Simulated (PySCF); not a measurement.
**Finite-field polarisability of As²⁺ (arsenic, charge +2)**

[Ar] 3d10 4s2 4p1, 2P determinant. All numbers are calculated (PySCF 2.14, the non-relativistic Hamiltonian (point nucleus), in dyall-av2z (16s12p8d, 92 functions)). Frozen: [Ar] 3d10. Energy changes in a uniform field (μhartree):

```csv
axis,F (au),HF,MP2,CCSD,CCSD(T)
x,0.0042,-101.005,-97.484,-95.614,-95.551
x,0.0084,-404.034,-389.956,-382.473,-382.220
y,0.0042,-98.737,-95.708,-93.605,-93.549
y,0.0084,-395.046,-382.936,-374.523,-374.300
```

By symmetry the remaining axis equals x.

**Question.** Derive α along x at CCSD(T) from the two fields.

**Answer.** With ΔE = −αF²/2 − γF⁴/24, α = −(16 ΔE(F) − ΔE(2F))/(6F²) = 10.83 bohr³.

**Question.** And the mean polarisability at each level?

**Answer.** The components xx, yy, zz at CCSD(T) are 10.83, 10.61, 10.83, the third axis being equal by symmetry to one of the two computed. Means: HF 11.37, MP2 10.99, CCSD 10.76, CCSD(T) 10.76 bohr³.

A double-zeta set is small for polarisabilities.
